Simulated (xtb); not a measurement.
C₂H₅S (the ethylthiyl radical, CH₃CH₂S), doublet, geometry from GFN2-xTB. xtb's default electronic smearing spreads the hole over two nearly degenerate orbitals (occupations 1.55 and 1.45), so the results are for this mixture, not for one pure doublet state.

The xtb input:
```
$ xtb mol.xyz --gfn 2 --uhf 1 --hess --json

# file mol.xyz
8

C      1.48255365     0.65932309    -0.01655837
C     -0.03154429     0.78395239     0.00248490
S     -0.84471660    -0.82371473     0.00823708
H     -0.37104627     1.31200621     0.89543533
H     -0.39297317     1.31674827    -0.87896880
H      1.93395512     1.64948226    -0.01949031
H      1.83064329     0.11841436     0.86042594
H      1.80883038     0.12313177    -0.90475459
```

**Question.** Predict the dipole moment from GFN2-xTB in xtb.

**Answer.** 2.56 D

**Question.** Predict the total energy from GFN2-xTB.

**Answer.** -10.0319 Eh

**Question.** What zero-point energy does GFN2-xTB give?

**Answer.** 40.5 kcal/mol

**Question.** What is the computed harmonic frequencies (imaginary ones negative) (GFN2-xTB)?

**Answer.** 214, 300, 704, 762, 994, 1014, 1065, 1209, 1238, 1403, 1422, 1484, 1492, 2957, 2968, 3027, 3040, 3044 cm⁻¹

**Question.** Give the partial charges in atom order at the level GFN2-xTB.

**Answer.** C1 -0.10, C2 0.00, S3 -0.16, H4 0.06, H5 0.06, H6 0.05, H7 0.05, H8 0.05
